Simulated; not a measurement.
Species: Ru2+. Configuration: [Ar] 3d10 4s1.5 4p6 4d6.5 (fractional occupations, a model configuration). Method: Dirac Kohn-Sham, exchange-only B88, spin-unpolarised, spherical densities, point nucleus; open shells fill j = l - 1/2 first; computed with a radial shooting solver on a logarithmic mesh with Libxc functionals.

X-ray form factor f0, the Fourier transform of the density (f0(0) = 42):

sin(theta)/lambda (1/angstrom)  f0 (electrons)
0.05                                    41.429
0.1                                     39.845
0.15                                    37.567
0.2                                     34.966
0.25                                    32.340
0.3                                     29.881
0.4                                     25.769
0.5                                     22.711
0.6                                     20.412
0.8                                     16.922
1                                       13.967
1.25                                    10.827
1.5                                      8.528
2                                        6.116

Run time: the calculation behind this took 0.15 s on one thread (processor not recorded).
